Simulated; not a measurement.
The O4–H5 bond of GaH5O2 (SMILES O.[OH][GaH2]) is stretched (multiplicity 1, the rest rigid).
Geometry at rest (charge 0, multiplicity 1):
```xyz
8

Ga     0.4684    -0.2602    -0.1640
H      0.8584    -1.5572     0.6207
H      1.4224     0.7688    -0.8582
O     -1.2645    -0.2066    -0.8197
H     -1.7315    -1.0457    -0.7851
O     -0.4406     1.0721     1.3246
H     -1.2664     0.9820     0.8045
H     -0.1617     1.9942     1.2641
```

Frozen-core correlation. Filled d and f shells under p-block atoms count as core.

Run with an electronic-structure code (Gaussian basis) for Hartree–Fock, density functionals and correlated methods. Each number belongs to the level named beside it.

FIC-MRCISD+Q on CASSCF(4,3)/cc-pVTZ, total energies (hartree):

```
R (Å)        CASSCF        MRCISD  weight c² of the reference
-----  ------------  ------------  --------------------------
0.961  -2076.037403  -2076.571906                     0.88842
1.682  -2075.919841  -2076.440552                     0.88760
3.075  -2075.875232  -2076.385510                     0.89005
```

Problem. Add the Davidson correction (E_MRCISD − E_CASSCF)(1 − c²)/c² and give the energies above the first point at the three levels.

Solution. 
Corrections (hartree): -0.067128, -0.065940, -0.063035. Above the first point (kcal/mol):
- R = 1.682 Å: CASSCF 73.8, MRCISD 82.4, with the correction 83.2
- R = 3.075 Å: CASSCF 101.8, MRCISD 117.0, with the correction 119.5

Doubts at one or more of the structures used: active orbitals that take no part (FIC-MRCISD+Q on CASSCF(4,3)/cc-pVTZ).

The program is a quantum-chemistry and plane-wave code.
